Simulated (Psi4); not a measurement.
Cl₃OV, singlet, at a GFN2-xTB geometry (such geometries of metal compounds can be far from the true shape).

Input for Psi4:
```
memory 2 GB

molecule mol {
0 1
V     0.237059   -0.102146   -0.112277
O     1.515889   -0.653182   -0.717962
Cl    0.630533    0.790386    1.638384
Cl   -0.590451    1.240319   -1.348911
Cl   -1.074168   -1.585128    0.200295
}

set {
  basis pcseg-1
  reference rhf
}

energy('scf')
print_variables()
```

Problem. What number of basis functions does HF/pcseg-1 run with Psi4 give?

Solution. 99

Problem. What total energy does HF/pcseg-1 give?

Solution. -2395.9664 Eh

Problem. Predict the dipole moment from HF/pcseg-1.

Solution. 1.23 D

Problem. Estimate the nuclear repulsion energy that HF/pcseg-1 returns for this input.

Solution. 589.0640 Eh
